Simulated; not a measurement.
Species: No. Configuration: [Rn] 5f14 7s2. All-electron calculation, non-relativistic Kohn-Sham, exchange-only B88, spin-polarised, spherical densities, point nucleus; relativity is left out, which matters for an element this heavy. Program: a radial shooting solver on a logarithmic mesh with Libxc functionals.

X-ray form factor f0, the Fourier transform of the density (f0(0) = 102):

sin(theta)/lambda (1/angstrom),f0 (electrons)
0.05,100.277
0.1,96.506
0.15,92.103
0.2,87.337
0.25,82.386
0.3,77.511
0.4,68.667
0.5,61.269
0.6,55.102
0.8,45.572
1,38.832
1.25,32.726
1.5,27.761
2,19.778

The calculation behind this took 0.42 s on one thread (processor not recorded).
